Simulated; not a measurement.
Results of a calculation; reference values are marked as such.
All-electron atom: Mc I in [Rn] 5f14 6d10 7s2 7p3 (a chosen configuration; the ground configuration is not known).

Code: a radial shooting solver on a logarithmic mesh with Libxc functionals. Model: Dirac Kohn-Sham, B86b exchange with PBE correlation, spin-unpolarised, spherical densities, finite nucleus; open shells fill j = l - 1/2 first; Fermi nuclear charge, rms radius 6.1 fm (estimated from 0.836 A^(1/3) + 0.57 fm).

Energy parts (eV):
total: -1387312.61
kinetic: 2045391.03
electron-nucleus: -3901787.54
Hartree: 489384.58
exchange-correlation: -20300.68

Orbitals (lengths in bohr, moments of r in powers of bohr):
[
 {"orbital": "1s1/2", "occ.": "2", "eigenvalue (eV)": "-205905.2", "<r^4>": "5.249e-08", "<1/r>": "199.5"},
 {"orbital": "2s1/2", "occ.": "2", "eigenvalue (eV)": "-42400.04", "<r^4>": "6.153e-06", "<1/r>": "54.06"},
 {"orbital": "2p1/2", "occ.": "2", "eigenvalue (eV)": "-41457.85", "<r^4>": "3.119e-06", "<1/r>": "55.28"},
 {"orbital": "2p3/2", "occ.": "4", "eigenvalue (eV)": "-28807.57", "<r^4>": "0.00001038", "<1/r>": "29.69"},
 {"orbital": "3s1/2", "occ.": "2", "eigenvalue (eV)": "-11434.32", "<r^4>": "0.0002238", "<1/r>": "18.75"},
 {"orbital": "3p1/2", "occ.": "2", "eigenvalue (eV)": "-10943.11", "<r^4>": "0.0001777", "<1/r>": "18.94"},
 {"orbital": "3p3/2", "occ.": "4", "eigenvalue (eV)": "-7870.227", "<r^4>": "0.0004215", "<1/r>": "12.14"},
 {"orbital": "3d3/2", "occ.": "4", "eigenvalue (eV)": "-7072.194", "<r^4>": "0.0002518", "<1/r>": "12.04"},
 {"orbital": "3d5/2", "occ.": "6", "eigenvalue (eV)": "-6566.326", "<r^4>": "0.0003113", "<1/r>": "11.10"},
 {"orbital": "4s1/2", "occ.": "2", "eigenvalue (eV)": "-3312.182", "<r^4>": "0.004189", "<1/r>": "7.932"},
 {"orbital": "4p1/2", "occ.": "2", "eigenvalue (eV)": "-3064.573", "<r^4>": "0.003981", "<1/r>": "7.899"},
 {"orbital": "4p3/2", "occ.": "4", "eigenvalue (eV)": "-2181.345", "<r^4>": "0.008319", "<1/r>": "5.597"},
 {"orbital": "4d3/2", "occ.": "4", "eigenvalue (eV)": "-1790.731", "<r^4>": "0.007794", "<1/r>": "5.429"},
 {"orbital": "4d5/2", "occ.": "6", "eigenvalue (eV)": "-1652.561", "<r^4>": "0.009254", "<1/r>": "5.090"},
 {"orbital": "4f5/2", "occ.": "6", "eigenvalue (eV)": "-1141.101", "<r^4>": "0.007403", "<1/r>": "4.881"},
 {"orbital": "4f7/2", "occ.": "8", "eigenvalue (eV)": "-1100.093", "<r^4>": "0.008015", "<1/r>": "4.755"},
 {"orbital": "5s1/2", "occ.": "2", "eigenvalue (eV)": "-883.7660", "<r^4>": "0.05952", "<1/r>": "3.664"},
 {"orbital": "5p1/2", "occ.": "2", "eigenvalue (eV)": "-770.4585", "<r^4>": "0.06395", "<1/r>": "3.576"},
 {"orbital": "5p3/2", "occ.": "4", "eigenvalue (eV)": "-512.8501", "<r^4>": "0.1315", "<1/r>": "2.686"},
 {"orbital": "5d3/2", "occ.": "4", "eigenvalue (eV)": "-346.3915", "<r^4>": "0.1694", "<1/r>": "2.487"},
 {"orbital": "5d5/2", "occ.": "6", "eigenvalue (eV)": "-310.6470", "<r^4>": "0.2023", "<1/r>": "2.347"},
 {"orbital": "6s1/2", "occ.": "2", "eigenvalue (eV)": "-172.3349", "<r^4>": "0.9659", "<1/r>": "1.653"},
 {"orbital": "6p1/2", "occ.": "2", "eigenvalue (eV)": "-129.6843", "<r^4>": "1.240", "<1/r>": "1.547"},
 {"orbital": "5f5/2", "occ.": "6", "eigenvalue (eV)": "-112.5685", "<r^4>": "0.3885", "<1/r>": "1.997"},
 {"orbital": "5f7/2", "occ.": "8", "eigenvalue (eV)": "-104.6340", "<r^4>": "0.4276", "<1/r>": "1.945"},
 {"orbital": "6p3/2", "occ.": "4", "eigenvalue (eV)": "-72.2948", "<r^4>": "3.015", "<1/r>": "1.164"},
 {"orbital": "6d3/2", "occ.": "4", "eigenvalue (eV)": "-22.5164", "<r^4>": "8.736", "<1/r>": "0.9153"},
 {"orbital": "6d5/2", "occ.": "6", "eigenvalue (eV)": "-17.6357", "<r^4>": "12.01", "<1/r>": "0.8472"},
 {"orbital": "7s1/2", "occ.": "2", "eigenvalue (eV)": "-16.7015", "<r^4>": "36.67", "<1/r>": "0.6239"},
 {"orbital": "7p1/2", "occ.": "2", "eigenvalue (eV)": "-7.3705", "<r^4>": "94.99", "<1/r>": "0.5048"},
 {"orbital": "7p3/2", "occ.": "1", "eigenvalue (eV)": "-2.5753", "<r^4>": "543.5", "<1/r>": "0.3303"}
]

The highest occupied level is 7p3/2 at -2.575 eV. Summed over all electrons, <r^2> = 92.08 bohr^2, which gives a Langevin (diamagnetic) susceptibility term of -72.9 x 10^-6 cm^3/mol.

The calculation behind this needed 0.3 s on one thread (processor not recorded).
